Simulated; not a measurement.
A set of 12 reactions (group exchange), with CCSD(T)/CBS values in kJ/mol:

| reaction | ΔE |
| --- | --- |
| `C=C(F)[SiH2][AlH2]` + `C#CC#C` → `C#CC#[C][AlH2]` + `C=C(F)[SiH3]` | -67.4 |
| `C[Se]BCl` + `CNC(O)F` → `CNBCl` + `C[Se]C(O)F` | -35.4 |
| `C[O][GeH]([F])[O]C` + `CNCN` → `C[NH][GeH]([F])[O]C` + `COCN` | 20.6 |
| `[NH2][Al]([F])[SiH3]` + `C[SiH3]` → `C[SiH2][Al]([F])[SiH3]` + NH₃ | 100.8 |
| `C[NH][Zr]([Cl])([Cl])[O]C` + `C#CCOC` → `C#[C][Zr]([Cl])([Cl])[O]C` + `CNCOC` | 50.0 |
| `C#[C][SnH2][C]#C` + `CCCCCC` → `C#[C][SnH2][CH3]` + `C#CCCCCC` | -0.3 |
| `N[SiH2]O[SiH2]N` + `CC(C)=O` → `CC(=O)[SiH2]N` + `CO[SiH2]N` | 226.0 |
| `OB(O)[Te][SiH3]` + `N[SiH2][SeH]` → `N[SiH]([SiH3])[SeH]` + `OB(O)[TeH]` | 72.4 |
| `[CH3][Al]([SiH3])[O][SiH3]` + `C=C` → `C=[CH][Al]([CH3])[SiH3]` + `O[SiH3]` | 159.7 |
| `CB(S)C(N)F` + CH₄ → `CB(C)S` + `NCF` | -2.8 |
| `C[Si](O)(F)[SiH3]` + `NCOC=O` → `C[Si](N)(O)F` + `O=COC[SiH3]` | -112.2 |
| `[CH3][GeH]1[O][SiH2]1` + `[SiH3][SiH2][SiH3]` → `C[SiH]([SiH3])[SiH3]` + `[O]1[SiH2][GeH2]1` | 3.1 |

Isolated molecules relaxed with PBE0-D4/def2-TZVP; ΔE leaves out vibrations. CBS: MP2 limit from def2 TZ/QZ plus the TZ coupled-cluster correction, frozen cores. This one scheme is used for every species. Functionals use def2-TZVPP. B3LYP here is the variant with VWN-RPA as its local correlation; programs differ in this. def2 core potentials past Kr. For Ge, Se, Sn, Te, Zr outer-core shells are correlated without core-valence functions, which leaves a few kJ/mol of doubt a bond. Scalar relativity is left out up to krypton. One conformer a species, not always the lowest.

Problem. Give the mean, mean absolute and largest difference (level minus CCSD(T)/CBS, kJ/mol) for: r2SCAN-D4, PBE0-D4, ωB97X-V, ωB97M-V, PBE, B3LYP, HF/def2-TZVPP, SCS-MP2/def2-TZVPP, CCSD/def2-TZVPP, CCSD(T)/def2-TZVPP, HF/def2-QZVPP, MP2/def2-QZVPP, HF/CBS(def2), CCSD/CBS(def2). (Estimate.)

Solution. Computed: 
```tsv
level	mean	mean absolute	largest
r2SCAN-D4	-1.0	2.8	-7.5
PBE0-D4	-1.8	7.0	16.2
ωB97X-V	-0.5	2.6	9.2
ωB97M-V	-1.3	2.5	5.3
PBE	-3.3	9.8	24.9
B3LYP	-1.6	5.0	9.0
HF/def2-TZVPP	1.6	7.2	16.0
SCS-MP2/def2-TZVPP	0.7	4.4	-12.6
CCSD/def2-TZVPP	0.4	2.4	4.2
CCSD(T)/def2-TZVPP	0.0	2.0	-4.7
HF/def2-QZVPP	1.7	7.9	17.0
MP2/def2-QZVPP	1.0	4.4	-10.8
HF/CBS(def2)	1.7	8.0	17.2
CCSD/CBS(def2)	0.4	1.5	3.5
```

The largest T1 diagnostic in the set is 0.016, for `C#[C][Zr]([Cl])([Cl])[O]C` (customary mark 0.02).

CCSD(T)/CBS is a level of theory with its own doubt, and the functionals carry their triple-zeta basis error, so these figures describe this set and don't rank the functionals.

Wall times of runs on species here (4 to 20 atoms): PBE0-D4/def2-TZVPP single point (48 runs), 0.25 to 17 s each on 2 to 4 threads, plus one NVIDIA H100 GPU for 6 of the runs; B97M-V/def2-TZVPP single point (35 runs), 1 to 33 s each on 2 to 4 threads, plus one NVIDIA H100 GPU for 2 of the runs; MP2/def2-QZVPP single point (41 runs), 4.3 to 36 s each on 2 to 4 threads, plus one NVIDIA H100 GPU for 8 of the runs; PBE0-D4/def2-TZVP vibrational analysis (33 runs), 1.7 s to 4.2 min each on 2 to 4 threads, plus one NVIDIA H100 GPU for 2 of the runs. They ran on various AMD EPYC, Arm Neoverse and Intel Xeon processors (where recorded). Some hosts and some GPUs were shared with other jobs. The program was a development build.
